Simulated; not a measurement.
Species: Es32+. Configuration: [Kr] 4d10 4f14 5s2 5p5 (the NIST ground configuration). Method: Dirac Kohn-Sham, exchange-only PBE, spin-unpolarised, spherical densities, finite nucleus; open shells fill j = l - 1/2 first; Fermi nuclear charge, rms radius 5.85 fm (estimated from 0.836 A^(1/3) + 0.57 fm); computed with a radial shooting solver on a logarithmic mesh with Libxc functionals.

Radial electron density D(r) = 4 pi r^2 rho(r):

| r (bohr) | D(r) (e/bohr) |
|---|---|
| 0.0009808 | 33.71 |
| 0.001115 | 39.29 |
| 0.001267 | 45.60 |
| 0.00144 | 52.68 |
| 0.00165 | 61.09 |
| 0.001875 | 69.81 |
| 0.002131 | 79.28 |
| 0.002442 | 90.05 |
| 0.002775 | 100.7 |
| 0.003154 | 111.5 |
| 0.003613 | 123.0 |
| 0.004107 | 133.3 |
| 0.004668 | 142.7 |
| 0.005305 | 150.5 |
| 0.006078 | 156.7 |
| 0.006908 | 160.1 |
| 0.007851 | 160.8 |
| 0.008995 | 158.8 |
| 0.01022 | 154.6 |
| 0.01162 | 149.2 |
| 0.01331 | 143.5 |
| 0.01513 | 140.0 |
| 0.0172 | 139.8 |
| 0.01954 | 144.1 |
| 0.02239 | 153.7 |
| 0.02545 | 166.4 |
| 0.02892 | 179.7 |
| 0.03314 | 190.8 |
| 0.03766 | 194.6 |
| 0.0428 | 190.4 |
| 0.04904 | 178.7 |
| 0.05574 | 165.8 |
| 0.06335 | 157.6 |
| 0.072 | 158.8 |
| 0.08249 | 170.5 |
| 0.09375 | 184.5 |
| 0.1066 | 191.5 |
| 0.1221 | 183.0 |
| 0.1387 | 161.5 |
| 0.1577 | 137.2 |
| 0.1807 | 122.4 |
| 0.2053 | 124.2 |
| 0.2334 | 134.0 |
| 0.2652 | 138.3 |
| 0.3039 | 126.6 |
| 0.3454 | 102.2 |
| 0.3925 | 74.65 |
| 0.4497 | 51.26 |
| 0.5111 | 36.76 |
| 0.5809 | 26.51 |
| 0.6656 | 17.15 |
| 0.7564 | 9.577 |
| 0.8597 | 4.272 |
| 0.9771 | 1.464 |
| 1.119 | 0.3368 |
| 1.272 | 0.05934 |
| 1.446 | 0.007117 |
| 1.657 | 0.0004659 |

D(r) has 4 maxima, at r = 0.00760, 0.0377, 0.107, 0.261 bohr, and minima at 0.0163, 0.0665, 0.190 bohr, inside which lie 2.12, 10.77, 30.44 electrons.

Timing: the calculation behind this needed 0.13 s of wall time on one thread (processor not recorded).
